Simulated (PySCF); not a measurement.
Predicted microwave data (PBE0-D3(BJ)/def2-SVP geometry optimisation, gas phase (PySCF 2.14.0)) for one isomer of CH6O2SeSi:

- Rotational constants: A = 3665, B = 2049, C = 2036 MHz
- Dipole components: |μa| = 2.91 D, |μb| = 4.19 D, |μc| = 0.21 D
- Inertial defect: -136.34 u·Å²
- κ: -0.98

Question: Which candidate fits, each taken in the one conformer that was computed?
A. `C[Se](=O)(=O)[SiH3]`
B. `[CH3:1][O:2][Si@@H:3]([OH:4])[SeH:5]` with C1–O2–Si3–O4 177°, O2–Si3–O4–H 68°, O2–Si3–Se5–H 169°

Answer: A. It is C[Se](=O)(=O)[SiH3], a near-prolate asymmetric top, point group Cs. The candidates at the same level (rigid rotor, commonest isotopes):

```json
{"SMILES": "CO[Si@@H](O)[SeH]", "A (MHz)": "3095", "B (MHz)": "1677", "C (MHz)": "1159", "μa (D)": "0.12", "μb (D)": "0.63", "μc (D)": "0.04", "Δ (u·Å²)": "-28.57", "point group": "C1", "rotor": "asymmetric top"}
{"SMILES": "C[Se](=O)(=O)[SiH3]", "A (MHz)": "3665", "B (MHz)": "2049", "C (MHz)": "2036", "μa (D)": "2.91", "μb (D)": "4.19", "μc (D)": "0.21", "Δ (u·Å²)": "-136.34", "point group": "Cs", "rotor": "near-prolate asymmetric top"}
```

`CO[Si@@H](O)[SeH]` has C 43 % too low. No structure here is proved a minimum.

Time and hardware: of two timed runs behind this (PBE0-D3(BJ)/def2-SVP geometry optimisation; inputs of 11 atoms), the shorter needed 45 s of wall time and the longer 3.6 min, on one thread of Arm Neoverse N1 or Arm Neoverse V1. The hosts were shared with other jobs.
